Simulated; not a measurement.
All-electron atom: the americium ion Am37+ in [Kr] 4d10 4f12.

Method: scalar-relativistic Kohn-Sham, r2SCAN, spin-polarised, spherical densities, finite nucleus; open shells are filled with parallel spins first (spin-orbit coupling, left out, can overturn this in heavy ions); meta-GGA in the generalised Kohn-Sham scheme; Fermi nuclear charge, rms radius 5.9048 fm; computed with a radial shooting solver on a logarithmic mesh with Libxc functionals.

Energy parts (hartree):
total: -29659.7453
kinetic: 35433.0401
electron-nucleus: -72737.0376
Hartree: 8094.4675
exchange-correlation: -450.2154

Orbitals (lengths in bohr, moments of r in powers of bohr; <r^-3> diverges for s and p1/2; r(90%) holds 90 % of the orbital's charge):
orbital  occ.  eigenvalue (hartree)       <r^4>      <r>  r(90%)  <r^-3>
1s up       1             -4661.074   1.650e-07  0.01301  0.0242       -
1s down     1             -4661.074   1.650e-07  0.01301  0.0242       -
2s up       1             -921.7267  0.00002219  0.05456  0.0854       -
2s down     1             -921.7246  0.00002219  0.05456  0.0854       -
2p up       3             -765.6895  0.00002086  0.05129  0.0840   54590
2p down     3             -765.6866  0.00002086  0.05129  0.0840   54590
3s up       1             -269.6534   0.0007730   0.1405   0.207       -
3s down     1             -269.5152   0.0007720   0.1405   0.206       -
3p up       3             -226.4509   0.0009415   0.1454   0.218   13510
3p down     3             -226.3029   0.0009400   0.1453   0.217   13520
3d up       5             -190.7892   0.0007275   0.1324   0.205    1454
3d down     5             -190.6762   0.0007258   0.1324   0.205    1456
4s up       1             -102.0928     0.01432   0.2990   0.426       -
4s down     1             -101.9031     0.01435   0.2992   0.426       -
4p up       3             -87.60544     0.01936   0.3204   0.460    3799
4p down     3             -87.43264     0.01941   0.3207   0.461    3789
4d up       5             -73.75042     0.02246   0.3274   0.480   385.3
4d down     5             -73.57540     0.02254   0.3277   0.480   384.1
4f up       7             -59.68454     0.02048   0.3120   0.472   90.83
4f down     5             -59.47638     0.02063   0.3124   0.473   90.64

The highest occupied level is 4f down at -1618.4 eV. For comparison, the ionisation energy in NIST's Atomic Spectra Database is 1570 eV (theoretical). In exact Kohn-Sham theory the highest level is minus the ionisation energy; the functional's error, spin-orbit coupling or QED terms that a run lacks, the filling of open shells and the uncertainty of a tabulated value can all part the two. Spin moment in Bohr magnetons: 2. The spin density at the nucleus is -37.2 e/bohr^3 (1s 0.1, 2s -7.1, 3s -122.4, 4s 92.2). The density falls to 0.001 e/bohr^3 at r = 1.02 bohr.

The run behind this took 0.19 s of wall time on one thread (processor not recorded).
